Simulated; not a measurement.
All-electron atom: Pa79+ in [Ne] 3s2. All-electron calculation, non-relativistic Kohn-Sham, LB94 model potential, spin-polarised, spherical densities, point nucleus; relativity is left out, which matters for an element this heavy. Program: a radial shooting solver on a logarithmic mesh with Libxc functionals.

Normalised radial functions P(r) = r R(r), r in bohr:

```
   r/bohr * 1s (the largest magnitude, 6.98, reaches the edge; | marks zero)
 0.001054 |            *
 0.001463 |                *
 0.002015 |                      *
 0.002797 |                             *
 0.003883 |                                    *
 0.005348 |                                            *
 0.007423 |                                                  *
  0.01031 |                                                      *
  0.01419 |                                                    *
   0.0197 |                                            *
  0.02713 |                               *
  0.03766 |                *
  0.05228 |     *
    0.072 |*
  0.09995 *
   0.1387 *
   0.1911 *
   0.2652 *
   0.3653 *
   0.5071 *
```

1s: eigenvalue -105994 eV, 0 radial nodes, <r> = 0.0166 bohr, 90 % of the charge inside 0.0295 bohr.

Timing: the calculation behind this took 0.07 s (wall time) on one thread (processor not recorded).
